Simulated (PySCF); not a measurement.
## Bond length, frequency and bond energy of CmAl by level of theory

State: decet, about 7.0 electrons in the 5f shell (Mulliken). Set-up: basis Cm ANO-RCC-VDZP, Al ANO-RCC-VDZP; spin-free X2C with a Gaussian nucleus; PySCF 2.14. De refers to Cm (5f7 6d1 7s2) + Al in their high-spin ground configurations, without counterpoise correction. The functionals are run spin-unrestricted. A positive dipole means Cm(−)Al(+).

```json
{"Level": "ROHF", "Re (Å)": "2.907", "ωe (cm⁻¹)": "248", "De (eV)": "n/a", "μ (D)": "-1.60", "CPU s a point (SCF and correlation, without the integrals)": "1.7"}
{"Level": "ROHF-MP2", "Re (Å)": "2.814", "ωe (cm⁻¹)": "271", "De (eV)": "n/a", "μ (D)": "n/a", "CPU s a point (SCF and correlation, without the integrals)": "2.6"}
{"Level": "ROHF-SCS-MP2", "Re (Å)": "2.828", "ωe (cm⁻¹)": "270", "De (eV)": "n/a", "μ (D)": "n/a", "CPU s a point (SCF and correlation, without the integrals)": "n/a"}
{"Level": "ROHF-CCSD", "Re (Å)": "2.861", "ωe (cm⁻¹)": "253", "De (eV)": "1.23", "μ (D)": "n/a", "CPU s a point (SCF and correlation, without the integrals)": "n/a"}
{"Level": "ROHF-CCSD(T)", "Re (Å)": "2.866", "ωe (cm⁻¹)": "249", "De (eV)": "1.44", "μ (D)": "n/a", "CPU s a point (SCF and correlation, without the integrals)": "55"}
{"Level": "PBE", "Re (Å)": "2.866", "ωe (cm⁻¹)": "239", "De (eV)": "1.91", "μ (D)": "-2.55", "CPU s a point (SCF and correlation, without the integrals)": "4"}
{"Level": "r²SCAN", "Re (Å)": "2.873", "ωe (cm⁻¹)": "247", "De (eV)": "1.77", "μ (D)": "-2.10", "CPU s a point (SCF and correlation, without the integrals)": "4.3"}
{"Level": "TPSSh", "Re (Å)": "2.867", "ωe (cm⁻¹)": "245", "De (eV)": "1.72", "μ (D)": "-2.54", "CPU s a point (SCF and correlation, without the integrals)": "4.8"}
{"Level": "PBE0", "Re (Å)": "2.862", "ωe (cm⁻¹)": "250", "De (eV)": "1.63", "μ (D)": "-2.13", "CPU s a point (SCF and correlation, without the integrals)": "9.3"}
{"Level": "M06-2X", "Re (Å)": "2.867", "ωe (cm⁻¹)": "243", "De (eV)": "1.35", "μ (D)": "-1.35", "CPU s a point (SCF and correlation, without the integrals)": "4.8"}
{"Level": "LC-ωPBE", "Re (Å)": "2.817", "ωe (cm⁻¹)": "273", "De (eV)": "1.29", "μ (D)": "-2.79", "CPU s a point (SCF and correlation, without the integrals)": "60"}
```

The bond length runs from 2.814 Å (ROHF-MP2) to 2.907 Å (ROHF). De spans 1.23 eV (ROHF-CCSD, coupled cluster) to 1.91 eV (PBE, GGA).

Correlated steps freeze 39 core orbitals. Correlated levels converge slowly with the basis: in double zeta they bind strong bonds too weakly, by up to about 1 eV, and carry superposition errors of some tenths. These are scalar-relativistic numbers at best; spin–orbit coupling would shift them, the dissociation energy most. Counting both spins, an empty level lies below a filled one in some of these solutions, because spin and occupation are held. UHF is strongly spin-contaminated for CmAl, so the ROHF reference used there is far from stable. With d or f electrons several states lie close, and the lowest PBE0 determinant need not be the measured ground state.

The whole job (state search and all levels along the bond) took about 22 min on 2 threads of Intel Xeon 6975P-C (shared host), peak memory 3.1 GiB.
